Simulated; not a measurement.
All-electron atom: Am XXXI in [Kr] 4d10 4f14 5s1 5p3 6s1 (not the ground configuration). Calculated with a radial shooting solver on a logarithmic mesh with Libxc functionals: non-relativistic Kohn-Sham, BLYP, spin-polarised, spherical densities, point nucleus; open shells are filled with parallel spins first (spin-orbit coupling, left out, can overturn this in heavy ions); relativity is left out, which matters for an element this heavy.

Unscreened Slater integrals over Kohn-Sham orbitals (hartree). They are taken over the spin-up orbitals.

\begin{tabular}{lr}
integral & value \\ \hline
F0(6s,6s) & 0.84844 \\
F0(6s,5p) & 0.99131 \\
G1(6s,5p) & 0.099970 \\
F0(6s,5s) & 0.99534 \\
G0(6s,5s) & 0.071830 \\
F0(6s,4f) & 1.1181 \\
G3(6s,4f) & 0.053733 \\
F0(5p,5p) & 1.3540 \\
F2(5p,5p) & 0.73046 \\
F0(5p,5s) & 1.3660 \\
G1(5p,5s) & 0.94649 \\
F0(5p,4f) & 1.6661 \\
F2(5p,4f) & 0.53019 \\
G2(5p,4f) & 0.15064 \\
G4(5p,4f) & 0.14488 \\
F0(5s,5s) & 1.3785 \\
F0(5s,4f) & 1.6877 \\
G3(5s,4f) & 0.15222 \\
F0(4f,4f) & 2.8359 \\
F2(4f,4f) & 1.4870 \\
F4(4f,4f) & 0.96629 \\
F6(4f,4f) & 0.70559 \\
\end{tabular}

Derived for the open shells (J is the average intra-shell exchange parameter used in DFT+U). 5p: J = F2/5 = 0.1461 hartree.

Run time: the run behind this took 0.23 s of wall time on one thread (processor not recorded).
